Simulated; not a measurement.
Reaction (ligand exchange at a B–O bond): `BOC(=N)Cl` + `BNCC=C` → `BN(B)CC=C` + `N=C(O)Cl`

Calculated with an electronic-structure code (gas phase, PBE0-D4/def2-TZVP geometries, no zero-point term in ΔE). CCSD(T)/CBS adds triple-zeta CCSD(T) − MP2 to the extrapolated MP2 energy (def2 sets, frozen cores). DFT in def2-TZVPP. One conformer a species, not always the lowest.

Task: Is it downhill or uphill in electronic energy at CCSD(T)/CBS, and by how much? (An estimate is asked.)

Result: Computed: Nearly level: ΔE = +2.0 kJ/mol.

Task: What do these levels give: PBE-D4, ωB97X-V, LC-ωPBE, CCSD/def2-SVP, CCSD(T)/def2-TZVPP, SCS-MP2/def2-QZVPP? (Best estimate.)

Result: The calculation gave: PBE-D4 1.2, ωB97X-V 2.1, LC-ωPBE 4.7, CCSD/def2-SVP 11.1, CCSD(T)/def2-TZVPP 3.0, SCS-MP2/def2-QZVPP 1.6 kJ/mol.

Task: What do rigid-rotor, harmonic-oscillator terms from PBE0-D4/def2-TZVP frequencies (298.15 K, 1 bar) make of the CCSD(T)/CBS value? (Best estimate.)

Result: Computed: ΔZPE = +0.8 kJ/mol, ΔH = +1.9 kJ/mol, ΔS = -12 J/(mol·K), ΔG = +5.4 kJ/mol.

Largest T1 diagnostic among the species: 0.014.

In def2-TZVPP, CCSD(T) changes the Hartree–Fock value by −5.6 kJ/mol (the triples alone add −0.9 kJ/mol) and MP2 changes it by −11.2 kJ/mol. The D4 term adds −6.5 kJ/mol with B3LYP and −3.5 kJ/mol with PBE0; it sums over pairs of atoms, weighted by their polarisabilities, and B3LYP, whose exchange is more repulsive, gets the larger term. From BLYP to BHLYP (50 % exact exchange), in def2-TZVPP and without D4, ΔE moves by −6.2 kJ/mol.

B3LYP here is the variant with VWN-RPA as its local correlation; programs differ in this.

Wall times of runs on species here (6 to 15 atoms): LC-wPBE/def2-TZVPP single point (3 runs), 1.8 to 5.5 s each; CCSD(T)/def2-SVP single point (4 runs), 1.4 to 10 s each; PBE0-D4/def2-TZVP relaxation (4 runs), 20 to 73 s each; PBE0-D4/def2-TZVP vibrational analysis (4 runs), 58 s to 3.9 min each. They ran on 2 to 4 threads of Arm Neoverse N1 or Arm Neoverse V1 (where recorded). Some hosts were shared with other jobs. The program was a development build.
